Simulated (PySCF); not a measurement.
C4H12FNSi.
Geometry (GFN2-xTB, Å), atoms numbered from 1 in this order:
```xyz
19
C4H12FNSi angstrom
C     -1.4966   -1.2043    0.8591
N     -1.1667   -0.2246   -0.1464
Si    -1.9985    1.2820   -0.2074
C      0.1627   -0.3580   -0.6822
C      1.2694    0.1118    0.2711
C      2.6298    0.0671   -0.4053
F      3.6131    0.4653    0.4700
H     -1.2760   -2.2076    0.4841
H     -0.9425   -1.0571    1.7929
H     -2.5587   -1.1424    1.0841
H     -1.6765    1.8364   -1.5213
H     -1.6268    2.2604    0.8304
H     -3.4129    0.9451   -0.0542
H      0.2163    0.2330   -1.5999
H      0.3346   -1.4099   -0.9447
H      1.0559    1.1342    0.5887
H      1.2967   -0.5225    1.1589
H      2.8888   -0.9485   -0.7243
H      2.6781    0.7489   -1.2610
```

Computed, not measured: PBE0/def2-SVPD in PySCF (dipole) on a GFN2-xTB geometry, gas phase.

Masses are those of the commonest isotopes; rigid-rotor values at the optimised geometry. The values belong to one conformer with, in the numbering `[CH3:1][N:2]([SiH3:3])[CH2:4][CH2:5][CH2:6][F:7]`, C1–N2–C4–C5 -74°, N2–C4–C5–C6 -175°, C4–C5–C6–F7 -179°.

Q: Give the principal moments of inertia and the rotational constants in GHz.

A: Ia = 123.50, Ib = 582.32, Ic = 640.69 u·Å²; 505379 MHz·u·Å²/I gives 4092, 867.9 and 788.8 MHz, that is A = 4.0922, B = 0.8679, C = 0.7888 GHz.

Q: Classify the top.

A: A near-prolate asymmetric top: κ = (2 × 867.9 − 4092 − 788.8)/(4092 − 788.8) = -0.95.

Q: What does the inertial defect say?

A: Not planar: Δ = Ic − Ia − Ib = -65.13 u·Å². For a rigid frame Δ = −2 Σ m c², so Σ m c² = 32.56 u·Å² lies off the ab plane: 13.39 from hydrogen and 19.17 from heavier atoms. The atom farthest from that plane is 1.53 Å away.

Q: Give the other two planar moments, Paa and Pbb, and the rms extents of the mass along the axes.

A: Paa = Σ m a² = (Ib + Ic − Ia)/2 = 549.76 and Pbb = Σ m b² = (Ia + Ic − Ib)/2 = 90.93 u·Å². With the mass M = 121.07 u, the rms extents √(P/M) along a, b and c are 2.13, 0.87, 0.52 Å.

Q: Predict some low-J microwave lines.

A: The dipole components are |μa| = 1.06 D, |μb| = 0.85 D, |μc| = 0.94 D. Intensities carry the squares of the components, which stand as 1.00 : 0.64 : 0.79 (a : b : c). Some lines, for components of 0.1 D or more:

```csv
type,branch,"J(Ka,Kc)",MHz,lower level (cm⁻¹)
c,Q,"2(1,2) ← 2(0,2)",3147,0.166
c,Q,"1(1,1) ← 1(0,1)",3224,0.055
a,R,"2(1,2) ← 1(1,1)",3234,0.163
b,Q,"1(1,0) ← 1(0,1)",3303,0.055
b,Q,"2(1,1) ← 2(0,2)",3384,0.166
b,R,"1(1,1) ← 0(0,0)",4881,0.000
c,R,"2(1,1) ← 1(0,1)",6696,0.055
b,R,"2(2,1) ← 1(1,0)",13065,0.165
c,R,"2(2,0) ← 1(1,0)",13067,0.165
c,R,"2(2,1) ← 1(1,1)",13144,0.163
```

Q: Estimate the classical rotational partition function at 25 K, 200 K and 500 K.

A: Point group C1, symmetry number σ = 1; q = (√π/σ)·√((kT/h)³/(ABC)), k/h = 20836.6 MHz/K: 12600 at 25 K, 285000 at 200 K, 1130000 at 500 K.

GFN2-xTB frequencies: not computed here. Constants of a rigid frame at the computed geometry: no zero-point averaging, no centrifugal distortion. A rigid rotor knows nothing of internal rotation, which can split or shift real lines. Quadrupole hyperfine structure (14N) is left out.

Hardware: Arm Neoverse V1, one thread, shared host with 32 logical CPUs at a one-minute load of 22. Cost: 44 s wall, 0.97 GiB resident at most. This is the PBE0/def2-SVPD job that gave the dipole, with the excitations it also computed.
